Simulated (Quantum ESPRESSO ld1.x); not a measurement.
All-electron atom: Cf76+ in [Ar] 3d4. Calculated with ld1.x of Quantum ESPRESSO 7.5: scalar-relativistic Kohn-Sham, revPBE, spin-unpolarised, spherical densities, point nucleus.

Normalised radial functions P(r) = r R(r), r in bohr:

```
   r/bohr * 1s, o 4s, + 4p (the largest magnitude, 7.85, reaches the edge; | marks zero, & curves that meet)
 0.001306                             + o            *
 0.001857                             + o               *
  0.00264                             + o                  *
 0.003754                             +  o                    *
 0.005295                             |+ o                      *
 0.007529                             |+o                        *
  0.01071                             |o+                      *
  0.01522                            o|  +                 *
  0.02165                          o  |   +         *
  0.03078                         o   |   +   *
  0.04376                          o  | +*
  0.06173                            +|&
  0.08778                        +    *    o
   0.1248                         +   *  o
   0.1775                         o   *  +
   0.2523                     o       *       +
   0.3588                        o    *    +
   0.5102                            o*+
   0.7197                             &
```

1s: eigenvalue -142114 eV, 0 radial nodes, <r> = 0.0124 bohr, 90 % of the charge inside 0.0231 bohr. 4s (empty): eigenvalue -6306.5 eV, 3 radial nodes at r = 0.0136, 0.0570, 0.149 bohr, <r> = 0.248 bohr, 90 % of the charge inside 0.350 bohr. 4p (empty): eigenvalue -5760.4 eV, 2 radial nodes at r = 0.0543, 0.154 bohr, <r> = 0.258 bohr, 90 % of the charge inside 0.368 bohr.

Run time: the calculation behind this took 0.7 s of wall time on one thread of Intel Xeon at 2.6 GHz. The host was shared, so the time is rough.
